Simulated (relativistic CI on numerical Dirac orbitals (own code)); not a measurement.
Calculated at this level of theory: Dirac-Coulomb-Breit CI, orbitals from a KLI potential per configuration, model QED (radiative potential, 1s self-energy scaled to tabulated hydrogen-like ionisation energies up to Z = 110 and extrapolated), unscaled Slater integrals (own radial code, finite nucleus).

Configurations in the expansion (outside the closed core [Ne]): 3s2 3p2, 3s2 3p 3d, 3s 3p3, 3s2 3d2, 3p4, 3s 3p2 3d, 3p2 3d2, 3s 3p 3d2, 3p3 3d, 3s2 3d 4s, 3s2 3p 4s, 3s2 3d 4p, 3s2 3p 4p, 3s 3p 3d 4s, 3s2 3p 4d, 3p3 4s, 3s2 3p 4f, 3s 3p 3d 4p, 3s 3p2 4s, 3p3 4p, 3p2 3d 4s, 3s 3p2 4p, 3s2 4s2, 3p2 3d 4p, 3s2 3p 5s, 3s 3p2 4d, 3s2 4s 4p, 3s 3p2 4f, 3s2 3p 5p, 3s2 3p 5d, 3s2 4p2, 3s2 3p 5f, 3s2 3p 5g, 3s 3p 4s2, 3s 3p 4s 4p, 3s2 3p 6s. Levels of other configurations are missing.

At this charge energies of transitions that change n are usually good to better than 1 %, and those within a shell (Δn = 0) to a few per cent.

Outline of the computed level scheme of Fl CI. Lowest level of each configuration: 3s2 3p2 3P_0 at 0.00 eV; 3s 3p3 3P°_2 at 3644.82 eV; 3s2 3p 3d 3F°_2 at 3689.66 eV; 3s 3p2 3d 3D_1 at 4033.44 eV; 3p4 3P_2 at 7349.48 eV; 3s2 3d2 3F_2 at 7451.08 eV.

Some strong electric-dipole decays among the lowest 45 levels: 3s2 3d2 3P_0 → 3s2 3p 3d 3D°_1 (6.9e+14 s⁻¹); 3s2 3d2 3F_2 → 3s2 3p 3d 3D°_1 (4.6e+14 s⁻¹); 3s2 3p 3d 3D°_1 → 3s2 3p2 3P_0 (4.2e+14 s⁻¹); 3s 3p2 3d 3D_1 → 3s 3p3 1P°_1 (4.0e+14 s⁻¹); 3s2 3p 3d 3P°_1 → 3s2 3p2 3P_1 (3.6e+14 s⁻¹); 3s2 3p 3d 3D°_2 → 3s2 3p2 1D_2 (3.4e+14 s⁻¹); 3s2 3p 3d 3P°_0 → 3s2 3p2 3P_1 (2.9e+14 s⁻¹); 3s 3p2 3d 3P_0 → 3s 3p3 1P°_1 (2.9e+14 s⁻¹).

LS names give the leading component of a level, which can be under half, so a name can repeat, a term be missing and a line seem to break the LS rules.

Cost: the run behind this took 3.8 s of wall time on one thread (processor not recorded).
